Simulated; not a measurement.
Values are calculated unless marked as measured or tabulated.
Rf, configuration [Rn] 5f13 6d3 7s2 (not the ground configuration). Code: a radial shooting solver on a logarithmic mesh with Libxc functionals. Model: scalar-relativistic Kohn-Sham, PBE, spin-polarised, spherical densities, point nucleus; open shells are filled with parallel spins first (spin-orbit coupling, left out, can overturn this in heavy ions). Some entries of the table are withheld. Estimate them.

| orbital | occ. | eigenvalue (hartree) | r(max) (bohr) | <r^2> (bohr^2) |
|---|---|---|---|---|
| 1s down | 1 | -5818.258 | 0.006308 | 0.0001797 |
| 1s up | 1 | -5818.258 | 0.006308 | 0.0001797 |
| 2s up | 1 | -1143.509 | 0.03932 | 0.002643 |
| 2s down | 1 | -1143.507 | 0.03932 | 0.002643 |
| 2p up | 3 | -897.2228 | 0.03521 | 0.002577 |
| 2p down | 3 | -897.2209 | 0.03521 | 0.002577 |
| 3s up | 1 | -299.7534 | 0.1126 | 0.01705 |
| 3s down | 1 | -299.7464 | 0.1126 | 0.01705 |
| 3p up | 3 | -233.3213 | 0.1191 | 0.01950 |
| 3p down | 3 | -233.3136 | 0.1191 | 0.01950 |
| 3d up | 5 | -187.2449 | 0.09805 | 0.01646 |
| 3d down | 5 | -187.2380 | 0.09805 | 0.01646 |
| 4s up | 1 | -81.87239 | 0.2497 | 0.07682 |
| 4s down | 1 | -81.86683 | 0.2497 | 0.07682 |
| 4p up | 3 | -60.33999 | 0.2740 | 0.09386 |
| 4p down | 3 | -60.33540 | 0.2740 | 0.09386 |
| 4d up | 5 | -42.77718 | 0.2764 | 0.1013 |
| 4d down | 5 | -42.77186 | 0.2764 | 0.1013 |
| 4f up | 7 | -25.48583 | 0.2350 | 0.09405 |
| 4f down | 7 | -25.47818 | 0.2350 | 0.09404 |
| 5s up | 1 | -19.58236 | 0.5041 | 0.3070 |
| 5s down | 1 | -19.56039 | 0.5040 | 0.3068 |
| 5p up | 3 | -12.60205 | 0.5695 | 0.4030 |
| 5p down | 3 | -12.57596 | 0.5693 | 0.4028 |
| 5d up | 5 | -6.45585 | 0.6313 | 0.5344 |
| 5d down | 5 | -6.42746 | 0.6311 | 0.5339 |
| 6s up | 1 | -3.00999 | 1.039 | 1.423 |
| 6s down | 1 | -2.97159 | 1.037 | 1.415 |
| 6p up | 3 | -1.34489 | 1.270 | 2.327 |
| 6p down | 3 | -1.29291 | 1.266 | 2.303 |
| 5f up | 7 | -0.83471 | (1) | 1.016 |
| 5f down | 6 | -0.80017 | (2) | 1.005 |
| 7s up | 1 | -0.24816 | 2.652 | 11.00 |
| 7s down | 1 | -0.19660 | 2.705 | 12.08 |
| 6d up | 3 | -0.13069 | 1.854 | 7.663 |
| 6d down | 0 | -0.07239 | 1.853 | 9.069 |

Answer. 
(1) 5f up r(max) (bohr): 0.7373
(2) 5f down r(max) (bohr): 0.7368

Time and hardware: the run behind this took 0.46 s of wall time on one thread (processor not recorded).
